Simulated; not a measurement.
**Nudged elastic band run: F₃H₅Si₂**

input.yaml

```yaml
crystal:
  periodic: [false, false, false]
  atoms:
    - { symbol: Si, position_ang: [-0.889471, -0.69298, -0.779859] }
    - { symbol: Si, position_ang: [0.155545, 1.300782, -0.196161] }
    - { symbol: F, position_ang: [-0.614639, -1.086867, -2.313864] }
    - { symbol: F, position_ang: [-0.385521, -1.934955, 0.113474] }
    - { symbol: F, position_ang: [-2.483643, -0.60882, -0.592635] }
    - { symbol: H, position_ang: [1.803798, -0.854652, 2.222219] }
    - { symbol: H, position_ang: [1.316329, -1.255166, 1.796233] }
    - { symbol: H, position_ang: [-0.146104, 1.607586, 1.231889] }
    - { symbol: H, position_ang: [1.62491, 1.148057, -0.401165] }
    - { symbol: H, position_ang: [-0.381202, 2.376815, -1.080031] }
basis:
  gaussian: { orbitals: def2-SVP }
hamiltonian:
  xc: pbe0
neb:
  order_check: false
  images: 9
  f_tol: 0.5
  max_iterations: 60
  final_atoms:
    - { symbol: Si, position_ang: [-0.77620845, -1.91056464, -0.45484113] }
    - { symbol: Si, position_ang: [0.81509873, 1.89610367, 0.47174861] }
    - { symbol: F, position_ang: [-0.68919269, -1.66633477, -2.03159961] }
    - { symbol: F, position_ang: [-1.87784152, -3.03653522, -0.18560531] }
    - { symbol: F, position_ang: [-1.29001714, -0.55345687, 0.22525638] }
    - { symbol: H, position_ang: [1.34282636, 0.69327367, 1.18407944] }
    - { symbol: H, position_ang: [0.52444261, -2.30758547, 0.09145636] }
    - { symbol: H, position_ang: [-0.45613688, 2.34310884, 1.1078678] }
    - { symbol: H, position_ang: [1.82915959, 2.98955029, 0.55284912] }
    - { symbol: H, position_ang: [0.57787139, 1.55224051, -0.96111164] }
  initial_path:
    images:
      - { positions_ang: [[-0.889471, -0.69298, -0.779859], [0.155545, 1.300782, -0.196161], [-0.614639, -1.086867, -2.313864], [-0.385521, -1.934955, 0.113474], [-2.483643, -0.60882, -0.592635], [1.803798, -0.854652, 2.222219], [1.316329, -1.255166, 1.796233], [-0.146104, 1.607586, 1.231889], [1.62491, 1.148057, -0.401165], [-0.381202, 2.376815, -1.080031]] }
      - { positions_ang: [[-0.86493013, -0.73601203, -0.71811884], [0.20167164, 1.30184409, -0.11484369], [-0.48372042, -1.24474861, -2.14306959], [-0.5643495, -1.93628522, 0.21913616], [-2.41146882, -0.62760618, -0.73375797], [1.71373505, -0.71200024, 1.96421911], [1.21271359, -1.17530746, 1.55184167], [-0.0748661, 1.55629298, 1.316646], [1.6350951, 1.16959415, -0.41385269], [-0.36387841, 2.40402852, -0.92810016]] }
      - { positions_ang: [[-0.84038927, -0.77904406, -0.65637867], [0.24779827, 1.30290618, -0.03352638], [-0.35280183, -1.40263022, -1.97227519], [-0.743178, -1.93761544, 0.32479832], [-2.33929465, -0.64639236, -0.87488093], [1.62367211, -0.56934848, 1.70621922], [1.10909819, -1.09544892, 1.30745034], [-0.00362821, 1.50499995, 1.40140301], [1.64528021, 1.19113129, -0.42654039], [-0.34655483, 2.43124205, -0.77616932]] }
      - { positions_ang: [[-0.8158484, -0.82207609, -0.59463851], [0.29392491, 1.30396828, 0.04779093], [-0.22188325, -1.56051183, -1.80148078], [-0.9220065, -1.93894565, 0.43046048], [-2.26712047, -0.66517854, -1.0160039], [1.53360916, -0.42669672, 1.44821932], [1.00548278, -1.01559038, 1.06305901], [0.06760969, 1.45370693, 1.48616001], [1.65546531, 1.21266844, -0.43922808], [-0.32923124, 2.45845557, -0.62423849]] }
      - { positions_ang: [[-0.79130753, -0.86510812, -0.53289835], [0.34005155, 1.30503037, 0.12910824], [-0.09096467, -1.71839344, -1.63068637], [-1.10083499, -1.94027587, 0.53612264], [-2.19494629, -0.68396472, -1.15712686], [1.44354622, -0.28404496, 1.19021943], [0.90186738, -0.93573184, 0.81866768], [0.13884758, 1.40241391, 1.57091702], [1.66565042, 1.23420558, -0.45191578], [-0.31190765, 2.48566909, -0.47230765]] }
      - { positions_ang: [[-0.76676666, -0.90814014, -0.47115818], [0.38617819, 1.30609246, 0.21042555], [0.03995391, -1.87627505, -1.45989197], [-1.27966349, -1.94160609, 0.6417848], [-2.12277212, -0.7027509, -1.29824983], [1.35348327, -0.1413932, 0.93221954], [0.79825197, -0.8558733, 0.57427635], [0.21008548, 1.35112088, 1.65567402], [1.67583552, 1.25574273, -0.46460347], [-0.29458407, 2.51288261, -0.32037681]] }
      - { positions_ang: [[-0.76865502, -1.10862504, -0.46789477], [0.47196229, 1.4240947, 0.26269016], [-0.10587541, -1.83428699, -1.5742335], [-1.3992991, -2.16059191, 0.47630678], [-1.95622112, -0.6728921, -0.99354859], [1.35135189, 0.02554017, 0.98259152], [0.7434901, -1.14621574, 0.47771235], [0.07684101, 1.54951848, 1.54611277], [1.70650033, 1.60250424, -0.26111295], [-0.12009298, 2.32075419, -0.44852378]] }
      - { positions_ang: [[-0.77054338, -1.30910994, -0.46463136], [0.5577464, 1.54209694, 0.31495477], [-0.25170473, -1.79229894, -1.68857503], [-1.5189347, -2.37957774, 0.31082876], [-1.78967013, -0.64303329, -0.68884735], [1.34922051, 0.19247354, 1.0329635], [0.68872823, -1.43655817, 0.38114835], [-0.05640346, 1.74791607, 1.43655153], [1.73716515, 1.94926575, -0.05762244], [0.05439812, 2.12862577, -0.57667074]] }
      - { positions_ang: [[-0.77243173, -1.50959484, -0.46136795], [0.64353051, 1.66009918, 0.36721939], [-0.39753405, -1.75031088, -1.80291655], [-1.63857031, -2.59856357, 0.14535073], [-1.62311913, -0.61317448, -0.3841461], [1.34708913, 0.35940692, 1.08333548], [0.63396636, -1.7269006, 0.28458435], [-0.18964793, 1.94631366, 1.32699029], [1.76782996, 2.29602727, 0.14586808], [0.22888921, 1.93649735, -0.70481771]] }
      - { positions_ang: [[-0.77432009, -1.71007974, -0.45810454], [0.72931462, 1.77810143, 0.419484], [-0.54336337, -1.70832282, -1.91725808], [-1.75820592, -2.81754939, -0.02012729], [-1.45656814, -0.58331568, -0.07944486], [1.34495774, 0.52634029, 1.13370746], [0.57920448, -2.01724304, 0.18802036], [-0.32289241, 2.14471125, 1.21742904], [1.79849477, 2.64278878, 0.3493586], [0.4033803, 1.74436893, -0.83296468]] }
      - { positions_ang: [[-0.77620845, -1.91056464, -0.45484113], [0.81509873, 1.89610367, 0.47174861], [-0.68919269, -1.66633477, -2.03159961], [-1.87784152, -3.03653522, -0.18560531], [-1.29001714, -0.55345687, 0.22525638], [1.34282636, 0.69327367, 1.18407944], [0.52444261, -2.30758547, 0.09145636], [-0.45613688, 2.34310884, 1.1078678], [1.82915959, 2.98955029, 0.55284912], [0.57787139, 1.55224051, -0.96111164]] }
```

Launched with:

```bash
$ dft run input.yaml --threads 2 --pin off --max-ram 3072MiB --backend cpu --events-out ev --progress --plain --runs-dir out
```

Output, in part (warnings, iteration lines, the closing report on the highest movable image, with atoms numbered from 0):

```
NEB end point (image 0): max|allowed force component| = 1.466e-2 eV/Å (the criterion of neb.relax_end_points is 1.000e-1)
NEB end point (image 10): max|allowed force component| = 1.816e-2 eV/Å (the criterion of neb.relax_end_points is 1.000e-1)
NEB iter   1: max|band force component| = 3.144e1 eV/Å  barrier→ = 12.4607 eV  barrier← = 12.7540 eV  Δτ_max = 0.2000 Å  (252 SCF iters)
NEB iter   2: max|band force component| = 1.179e1 eV/Å  barrier→ = 5.8225 eV  barrier← = 6.1158 eV  Δτ_max = 0.2000 Å  (240 SCF iters)
NEB iter   3: max|band force component| = 6.001e0 eV/Å  barrier→ = 4.5016 eV  barrier← = 4.7949 eV  Δτ_max = 0.2000 Å  (241 SCF iters)
NEB iter   4: max|band force component| = 2.461e0 eV/Å  barrier→ = 3.6466 eV  barrier← = 3.9399 eV  Δτ_max = 0.2000 Å  (236 SCF iters)
NEB iter   5: max|band force component| = 1.728e0 eV/Å  barrier→ = 3.4843 eV  barrier← = 3.7776 eV  Δτ_max = 0.2000 Å  (241 SCF iters)
NEB iter   6: max|band force component| = 3.135e0 eV/Å  barrier→ = 2.9656 eV  barrier← = 3.2588 eV  Δτ_max = 0.1014 Å  (243 SCF iters)
NEB iter   7: max|band force component| = 2.898e0 eV/Å  barrier→ = 3.0618 eV  barrier← = 3.3551 eV  Δτ_max = 0.1024 Å  (235 SCF iters)
NEB iter   8: max|band force component| = 1.964e0 eV/Å  barrier→ = 3.2007 eV  barrier← = 3.4940 eV  Δτ_max = 0.2000 Å  (230 SCF iters)
NEB iter   9: max|band force component| = 2.325e0 eV/Å  barrier→ = 3.2190 eV  barrier← = 3.5123 eV  Δτ_max = 0.1009 Å  (233 SCF iters)
NEB iter  10: max|band force component| = 1.644e0 eV/Å  barrier→ = 3.0201 eV  barrier← = 3.3134 eV  Δτ_max = 0.1050 Å  (226 SCF iters)
NEB iter  11: max|band force component| = 1.714e0 eV/Å  barrier→ = 2.7365 eV  barrier← = 3.0298 eV  Δτ_max = 0.0503 Å  (222 SCF iters)
NEB iter  12: max|band force component| = 1.144e0 eV/Å  barrier→ = 2.5608 eV  barrier← = 2.8541 eV  Δτ_max = 0.1009 Å  (209 SCF iters)
NEB iter  13: max|band force component| = 8.845e-1 eV/Å  barrier→ = 2.2422 eV  barrier← = 2.5355 eV  Δτ_max = 0.1997 Å  (217 SCF iters)
NEB iter  14: max|band force component| = 1.495e0 eV/Å  barrier→ = 2.6051 eV  barrier← = 2.8984 eV  Δτ_max = 0.1009 Å  (229 SCF iters)
NEB iter  15: max|band force component| = 8.893e-1 eV/Å  barrier→ = 2.5403 eV  barrier← = 2.8335 eV  Δτ_max = 0.1044 Å  (219 SCF iters)
NEB iter  16: max|band force component| = 7.896e-1 eV/Å  barrier→ = 2.6202 eV  barrier← = 2.9135 eV  Δτ_max = 0.0504 Å  (223 SCF iters)
NEB iter  17: max|band force component| = 1.186e0 eV/Å  barrier→ = 2.5426 eV  barrier← = 2.8359 eV  CI = image 4  Δτ_max = 0.0999 Å  (214 SCF iters)
NEB iter  18: max|band force component| = 1.171e0 eV/Å  barrier→ = 2.4934 eV  barrier← = 2.7867 eV  CI = image 4  Δτ_max = 0.1993 Å  (227 SCF iters)
NEB iter  19: max|band force component| = 1.475e0 eV/Å  barrier→ = 2.4743 eV  barrier← = 2.7676 eV  CI = image 4  Δτ_max = 0.2000 Å  (233 SCF iters)
NEB iter  20: max|band force component| = 1.916e0 eV/Å  barrier→ = 2.9461 eV  barrier← = 3.2394 eV  CI = image 4  Δτ_max = 0.1994 Å  (228 SCF iters)
NEB iter  21: max|band force component| = 1.045e0 eV/Å  barrier→ = 3.2177 eV  barrier← = 3.5110 eV  CI = image 4  Δτ_max = 0.2000 Å  (242 SCF iters)
NEB iter  22: max|band force component| = 3.693e-1 eV/Å  barrier→ = 3.1292 eV  barrier← = 3.4225 eV  CI = image 4  Δτ_max = 0.0000 Å  (443 SCF iters)
Total energy: -23962.21737781 eV, -880.5952464603 hartree
Atom 0 at    -0.831018    -1.047069    -0.485881 Å, force     0.342003     0.330688     0.277295 eV/Å
Atom 1 at     0.662964     1.095738     0.273303 Å, force    -0.289569     0.296768    -0.331705 eV/Å
Atom 2 at    -0.514293    -1.715938    -1.922020 Å, force     0.032601    -0.151092     0.035629 eV/Å
Atom 3 at    -1.162661    -2.203577     0.589134 Å, force    -0.165513    -0.336144    -0.068149 eV/Å
Atom 4 at    -2.210874    -0.243486    -0.731376 Å, force    -0.031540     0.046522     0.038827 eV/Å
Atom 5 at     1.529122    -0.078678     1.073870 Å, force     0.231109    -0.287383     0.146181 eV/Å
Atom 6 at     0.832426    -0.523095     0.477621 Å, force    -0.261038    -0.056777    -0.207432 eV/Å
Atom 7 at    -0.259604     1.274323     1.423374 Å, force    -0.032265     0.025609    -0.006350 eV/Å
Atom 8 at     1.926042     1.912440     0.339892 Å, force     0.015932     0.101616    -0.023253 eV/Å
Atom 9 at     0.027899     1.529141    -1.037816 Å, force     0.158280     0.030192     0.138957 eV/Å
Dipole moment:     0.490547     0.331987     0.242907 e Å
```

The run converged. The threshold of 0.5 eV/Å is loose, so the images may lie well off the minimum-energy path. Neighbouring images differ by up to 2.5 eV, so the band resolves the path poorly. The order of the stationary point at the top wasn't checked. The orbitals stay closed-shell, which can raise the energy where a bond breaks towards radicals; this wasn't checked here.

Final band (atoms are numbered from 1 in the order of the input):

```
image  path coordinate (Å)  energy (eV)  Si1–Si2 (Å)  H6–H7 (Å)  Si1–H7 (Å)
    0                 0.00         0.00         2.33       0.76        3.44
    1                 0.90         0.01         2.33       0.76        3.28
    2                 1.80         0.19         2.34       0.76        2.79
    3                 2.70         1.12         2.40       0.76        2.39
    4                 3.60         3.13         2.72       1.02        1.99
    5                 4.52         0.60         3.16       1.62        1.48
    6                 5.44        -0.16         3.67       2.12        1.46
    7                 6.36        -0.25         4.09       2.76        1.47
    8                 7.28        -0.28         4.25       2.90        1.47
    9                 8.20        -0.29         4.31       3.09        1.47
   10                 9.12        -0.29         4.23       3.30        1.47
```

The run took 7.9 min on 2 threads of Arm Neoverse V1, on a shared host, peak memory 0.23 GiB.
